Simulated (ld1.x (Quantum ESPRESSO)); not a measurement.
## La: excitation energies, all-electron against TM

* Element: lanthanum (La)
* Generator: ld1.x (Quantum ESPRESSO) 7.5
* Type: norm-conserving Troullier–Martins (Kleinman–Bylander form)
* Functional: LDA (PZ)
* Relativity: scalar-relativistic
* Frozen core: [Kr] 4d10
* Valence charge: 11
* Reference configuration: 4f0 5s2 5p6 5d1 6s1.75 6p0.25
* Partial waves: 5s (bound): rc 2.80 bohr; 5p (bound): rc 2.60 bohr; 4f (bound, empty): rc 1.60 bohr; 5d (bound): rc 2.35 bohr
* Local potential: the d channel
* Core correction: none

Occupied shells without a wave of their own: 6p, 6s. They enter only through the test configuration that unscreens the potential.

Energies are relative to the spin-unpolarised reference configuration 4f0 5s2 5p6 5d1 6s1.75 6p0.25; without spin polarisation the order of configurations can differ from experiment. Spin-polarised rows fill each open shell by Hund’s rule, majority spin first.

| valence configuration | charge | ΔE all-electron (eV) | error AE − PS (meV) |
| --- | --- | --- | --- |
| 4f0 5s2 5p6 5d1 6s2 6p0 | 0 | -0.604 | -197 |
| 4f0 5s2 5p6 5d1 6s1 6p0 | +1 | 5.559 | +675 |
| 4f0 5s2 5p6 5d1 6s0 6p0 | +2 | 16.711 | +2098 |
| 4f0 5s2 5p6 5d1 6s1 6p1 | 0 | 1.856 | +626 |
| 4f0 5s2 5p6 5d0 6s2 6p1 | 0 | 1.776 | -156 |
| 4f0 5s2 5p6 5d0 6s2 6p0 | +1 | 5.922 | -308 |
| 4f0 5s2 5p6 5d1 6s0 6p2 | 0 | 4.444 | +1548 |
| 4f0 5s2 5p6 5d1 6s1.75 6p0.25 (spin-polarised) | 0 | -0.169 | +2.7 |
| 4f0 5s2 5p6 5d1 6s2 6p0 (spin-polarised) | 0 | -0.701 | -190 |

The 6p, 6s levels have no wave, so the channel is fitted at the deeper level alone: the likely source of the large errors.

The potential misses its own reference levels by up to 0.7 eV.

The calculation behind this took 3.2 s of wall time on one thread (processor not recorded).
